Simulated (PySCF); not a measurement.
Job file and geometry (Å, from GFN2-xTB) of an NMR shielding run on `InChI=1S/C4H6GeN2O2/c1-2-3-6-4(8-5)7-9-3/h2H,1H2,5H3`, GIAO PBE0/pcSseg-1 NMR shielding, non-relativistic, gas phase in PySCF; density fitting, a coarse starting grid and PySCF grid level 2 are the driver's defaults:

```
$ OMP_NUM_THREADS=1 python probes_run.py task.json out

{"job": {"kind": "nmr", "xc": "PBE0", "basis": "pcSseg-1"}, "charge": 0, "multiplicity": 1}
C      3.259861    -0.328973    -0.234642
C      1.990660    -0.403828    -0.618944
C      0.893564     0.019384     0.215133
N     -0.376823    -0.020784    -0.087728
C     -0.979727     0.486702     1.029526
O     -2.270767     0.597422     1.085413
Ge    -3.043495     0.008914    -0.447770
N     -0.132112     0.819597     1.964338
O      1.091399     0.516730     1.437609
H      4.059422    -0.653034    -0.877040
H      3.529019     0.057660     0.733813
H      1.693196    -0.786537    -1.583276
H     -4.467775     0.261927    -0.076462
H     -2.546935     0.869794    -1.561457
H     -2.703900    -1.436987    -0.597563
```

Problem. Write the output of this run.

Solution. 
```
coarse grid: 63568 points
cycle   1  E = -2491.7928008871  dE =  1.204e+00  |g| = 1.153e+00  |ddm| = 3.882e+00
cycle   2  E = -2491.6236243497  dE =  1.692e-01  |g| = 1.485e+00  |ddm| = 1.447e+00
cycle   3  E = -2491.9326125485  dE = -3.090e-01  |g| = 2.585e-01  |ddm| = 1.006e+00
cycle   4  E = -2491.9437809143  dE = -1.117e-02  |g| = 8.577e-02  |ddm| = 2.161e-01
cycle   5  E = -2491.9448925617  dE = -1.112e-03  |g| = 2.491e-02  |ddm| = 6.793e-02
cycle   6  E = -2491.9450143461  dE = -1.218e-04  |g| = 7.949e-03  |ddm| = 2.191e-02
cycle   7  E = -2491.9450256408  dE = -1.129e-05  |g| = 3.319e-03  |ddm| = 7.423e-03
cycle   8  E = -2491.9450277986  dE = -2.158e-06  |g| = 7.358e-04  |ddm| = 2.668e-03
final grid: 134504 points
cycle   9  E = -2491.9450765734  dE =  1.992e-07  |g| = 1.287e-03  |ddm| = 2.192e-03
cycle  10  E = -2491.9450756405  dE =  9.329e-07  |g| = 2.462e-03  |ddm| = 2.720e-03
cycle  11  E = -2491.9450769195  dE = -1.279e-06  |g| = 2.097e-04  |ddm| = 1.807e-03
cycle  12  E = -2491.9450769290  dE = -9.513e-09  |g| = 2.725e-05  |ddm| = 1.639e-04
cycle  13  E = -2491.9450769292  dE = -1.464e-10  |g| = 1.062e-05  |ddm| = 2.401e-05
converged SCF energy = -2491.9450769292

GIAO shielding tensors (ppm)
atom      isotropic    diamagn.    paramagn.     s11        s22        s33       span
  0 C       51.179     252.727    -201.548    -68.091     47.631    173.996    242.087
  1 C       57.440     252.873    -195.432    -58.834     74.925    156.229    215.063
  2 C        7.268     255.956    -248.689    -53.181     -9.512     84.496    137.677
  3 N       -0.152     337.762    -337.914   -130.377    -32.516    162.436    292.813
  4 C        7.353     253.691    -246.338    -68.280     26.524     63.814    132.095
  5 O      247.302     403.305    -156.003    158.835    276.594    306.479    147.644
  6 Ge    1408.550    2755.515   -1346.965   1302.429   1346.941   1576.280    273.851
  7 N      -79.954     322.452    -402.405   -244.515    -66.162     70.816    315.330
  8 O      -39.077     402.728    -441.804   -177.291    -39.770     99.831    277.122
  9 H       25.452      27.326      -1.874     22.873     24.879     28.605      5.732
 10 H       24.718      30.499      -5.781     21.782     23.028     29.344      7.561
 11 H       24.815      31.139      -6.324     21.913     23.647     28.885      6.972
 12 H       26.783      27.734      -0.950     19.701     22.397     38.252     18.551
 13 H       26.383      29.076      -2.693     19.790     22.626     36.734     16.944
 14 H       26.382      29.058      -2.675     19.792     22.621     36.734     16.941
```

Relativistic effects, spin–orbit coupling among them, are left out; they matter for Ge and for the light atoms bonded to it.

Size and cost of the density-fitted run: 207 basis functions, 73 s wall time on 1 thread of an Arm Neoverse N1, shared host; peak memory 0.86 GiB.
